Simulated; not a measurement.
Reactions of B$_{2}$ClH$_{4}$NO, SMILES `BOB(N)Cl`.

Isolated molecules relaxed with PBE0-D4/def2-TZVP; ΔE leaves out vibrations. CCSD(T)/CBS is the MP2 limit (def2-TZVPP, def2-QZVPP) plus CCSD(T) − MP2 in def2-TZVPP, frozen cores. This one scheme is used for every species. DFT in def2-TZVPP. B3LYP here is the variant with VWN-RPA as its local correlation; programs differ in this. For Br outer-core shells are correlated without core-valence functions, which leaves a few kJ/mol of doubt a bond. Scalar relativity is left out up to krypton. One conformer a species, not always the lowest.

| reaction | HF/CBS(def2) (kcal/mol) | B3LYP-D4 (kcal/mol) | CCSD(T)/CBS(def2) (kcal/mol) |
| --- | --- | --- | --- |
| `BOB(N)Cl` + `FC[SiH2][SiH3]` → `B[SiH2]CF` + `NB(Cl)O[SiH3]` | 11.6 | 16.4 | 15.3 |
| `BOB(N)Cl` + `CC(O)F` → `BOC(C)F` + `NB(O)Cl` | -3.1 | -3.8 | -3.9 |
| `BOB(N)Cl` + `C[SiH3]` → `NBCl` + `BO[SiH2]C` | -0.2 | 0.4 | -0.3 |
| `BOB(N)Cl` + `[NH2][AlH][Br]` → `NB(Cl)Br` + `B[O][AlH][NH2]` | 16.7 | 12.8 | 13.1 |
| `BOB(N)Cl` + `CB(N)N` → `BNB(C)N` + `NB(O)Cl` | -0.4 | -2.7 | -3.1 |
| `BOB(N)Cl` + `C[SiH](O)[SiH3]` → `CB(N)Cl` + `BO[SiH](O)[SiH3]` | -3.5 | -3.3 | -3.8 |
| `BOB(N)Cl` + `CBS` → `BSBC` + `NB(O)Cl` | 14.2 | 12.8 | 11.3 |
| `BOB(N)Cl` + `O[SiH](S)Cl` → `NB(O)Cl` + `BO[SiH](S)Cl` | -3.1 | -2.8 | -2.5 |

Largest T1 diagnostic: 0.014, for `BO[SiH](O)[SiH3]`.

Wall-clock times of runs on species here (6 to 13 atoms): PBE0-D4/def2-TZVPP single point (22 runs), 0.7 to 10 s each; PBE0-D4/def2-TZVP vibrational analysis (18 runs), 18 s to 3.9 min each. They ran on 2 to 4 threads of various AMD EPYC, Arm Neoverse and Intel Xeon processors (where recorded). Some hosts were shared, and the program was a development build.
